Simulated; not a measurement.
Kohn–Sham single points on CH5AsO2, SMILES `OC[AsH]O`.

```yaml
crystal:
  periodic: [false, false, false]
  atoms:
    - {symbol: O, position_ang: [-0.588982, 0.245665, -1.394101]}
    - {symbol: C, position_ang: [0.652641, 0.368888, -0.767089]}
    - {symbol: As, position_ang: [0.701446, -0.591738, 0.964797]}
    - {symbol: O, position_ang: [-1.018742, -0.141558, 1.337729]}
    - {symbol: H, position_ang: [-1.262317, 0.343299, -0.707583]}
    - {symbol: H, position_ang: [0.911918, 1.416737, -0.561335]}
    - {symbol: H, position_ang: [1.421944, -0.049785, -1.420632]}
    - {symbol: H, position_ang: [0.321683, -1.930678, 0.338250]}
    - {symbol: H, position_ang: [-1.051091, 0.292872, 2.192864]}
basis:
  gaussian: {orbitals: def2-TZVPP}
hamiltonian: {xc: {name: BLYP}, dispersion: d4}
output: {orbitals: {seedname: orbitals}}
```

```sh
$ dft run in.yaml --threads 4 --pin off --events-out ev --progress --plain
```

Shortened log:

```
Functional definition: BLYP
1150 factors; their error is unknown
mean field evaluation 1: about -66041.0207 eV, gradient 9.3e1 eV
mean field evaluation 2: about -65906.4723 eV, gradient 2.4e2 eV
mean field evaluation 4: about -66054.9632 eV, gradient 2.7e1 eV
mean field evaluation 8: about -66056.0975 eV, gradient 3.0e-1 eV
mean field evaluation 16: about -66056.0842 eV, gradient 4.2e-4 eV
mean field -66056.08423050 eV, -2427.5163210487 hartree, gradient 6.4e-5 eV, S^2 0.000000; 0 other end points of the search recorded, 0 dependent functions left out
reference -66056.08456308 eV, -2427.5163332708 hartree; 30, 30 occupied and 181, 181 virtual orbitals, 1150 factors
Total energy: -66056.46081633 eV, -2427.5301603228 hartree
```

Hardware: 4 threads of a server CPU on a shared host. Wall time 1.1 s, peak host memory 0.26 GiB.

With the line `hamiltonian: {xc: {name: B3LYP}, dispersion: d4}` and forces (abridged; 2.1 s):

```
Functional definition: B3LYP
mean field evaluation 16: about -66057.2965 eV, gradient 1.3e-3 eV
mean field -66057.29647500 eV, -2427.5608702126 hartree, gradient 5.9e-5 eV, S^2 0.000000
Total energy: -66057.56720482 eV, -2427.5708193499 hartree
Atom 0 force    -0.289904     0.000641    -0.118771 eV/Å
Atom 1 force     0.382866     0.157220    -0.113928 eV/Å
Atom 2 force     0.371569    -0.196358     0.169814 eV/Å
Atom 3 force    -0.297456     0.086448     0.101053 eV/Å
Atom 4 force    -0.061826    -0.002836    -0.052704 eV/Å
Atom 5 force    -0.008775    -0.051267    -0.023352 eV/Å
Atom 6 force    -0.042271     0.037516     0.030380 eV/Å
Atom 7 force    -0.004001    -0.047968    -0.017477 eV/Å
Atom 8 force    -0.050203     0.016604     0.024985 eV/Å
Dipole moment:     0.219923     0.142974     0.381313 e Å
```

Changing it to `hamiltonian: {xc: pbe0, dispersion: d4}` (abridged; 1.4 s):

```
Functional definition: PBE0
mean field evaluation 16: about -66042.9454 eV, gradient 1.9e-4 eV
mean field -66042.94544013 eV, -2427.0334794084 hartree, gradient 4.0e-5 eV, S^2 0.000000
Total energy: -66043.08403590 eV, -2427.0385727092 hartree
```

With the line `hamiltonian: {xc: {name: r2SCANh}, dispersion: d4}` (abridged; 2.1 s):

```
Functional definition: r2SCANh
mean field evaluation 16: about -66052.6359 eV, gradient 1.5e-4 eV
mean field -66052.63594283 eV, -2427.3895988141 hartree, gradient 5.0e-5 eV, S^2 0.000000
Total energy: -66052.67687187 eV, -2427.3911029289 hartree
```

With the line `hamiltonian: {xc: {name: revPBE}, dispersion: d4}` (abridged; 1 s):

```
Functional definition: revPBE
mean field evaluation 16: about -66049.5496 eV, gradient 2.7e-4 eV
mean field -66049.54963732 eV, -2427.2761791787 hartree, gradient 8.4e-5 eV, S^2 0.000000
Total energy: -66050.09374628 eV, -2427.2961748144 hartree
```

With the line `hamiltonian: {xc: {name: LC-wPBE}}` (abridged; 1.2 s):

```
Functional definition: LC-wPBE
mean field evaluation 16: about -66044.8331 eV, gradient 8.1e-5 eV
mean field -66044.83309293 eV, -2427.1028493695 hartree, gradient 2.4e-5 eV, S^2 0.000000
Total energy: -66044.83309294 eV, -2427.1028493698 hartree
```

B3LYP takes the VWN-RPA correlation (the form of Gaussian; ORCA's B3LYP/G).

Hardware for the timed runs behind this: 4 threads of Intel Xeon 6975P-C. The machines were shared with other jobs. The program was a development build.
